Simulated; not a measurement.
Abstraction of Cl: In(CH3)Cl2 + C2H3Sn → In(CH3)Cl + C2H3ClSn

Species: In(CH3)Cl2, singlet; C2H3Sn `C#[C][SnH2]`, doublet; In(CH3)Cl, doublet; C2H3ClSn `C#[C][SnH2][Cl]`, singlet. A radical takes Cl: the energy is the difference in strength between the In–Cl bond broken and the Sn–Cl bond made.

Shapes, held fixed at every level: PBE0-D4/def2-TZVP. Programs: an electronic-structure code. Electronic energies: no zero-point or thermal term.

```csv
level,kind,ΔE (kJ/mol),less CCSD(T)/def2-TZVPP
MP2/def2-TZVPP,perturbation theory,-2.5,-3.5
SPW92/def2-TZVPP,LDA,-1.5,-2.5
r2SCAN-D4/def2-TZVPP,meta-GGA,-2.2,-3.2
B3LYP-D4/def2-TZVPP,global hybrid,-10.6,-11.6
BHLYP-D4/def2-TZVPP,global hybrid,-6.2,-7.2
CCSD/def2-SVP,coupled cluster or CI,+11.2,+10.2
CCSD(T)/def2-TZVPP,coupled cluster or CI,+1.0,0.0
```

The highest level, CCSD(T)/def2-TZVPP, gives ΔE = +1.0 kJ/mol; the levels span -10.6 to +11.2. That is about zero within the method's error. They disagree on the sign: 2 of 7 are positive. The column of differences is taken from that level and isn't an error. No measured value is set beside it here. Spin contamination: C2H3Sn (⟨S²⟩ up to 0.79), In(CH3)Cl (⟨S²⟩ up to 0.78). Open shells run unrestricted. For atoms past krypton def2 sets carry core potentials with scalar relativity. Outer-core shells of In, Sn are correlated, in sets that cover them unevenly.

Time and hardware: 26 timed runs behind this (inputs of 6 to 7 atoms) took 1.2 s to 3.1 min of wall time each (median 6.5 s), on 2 to 4 threads of Arm Neoverse V1 (where recorded), plus one NVIDIA H100 GPU for one of the runs. Some hosts and some GPUs were shared, and the program was a development build.
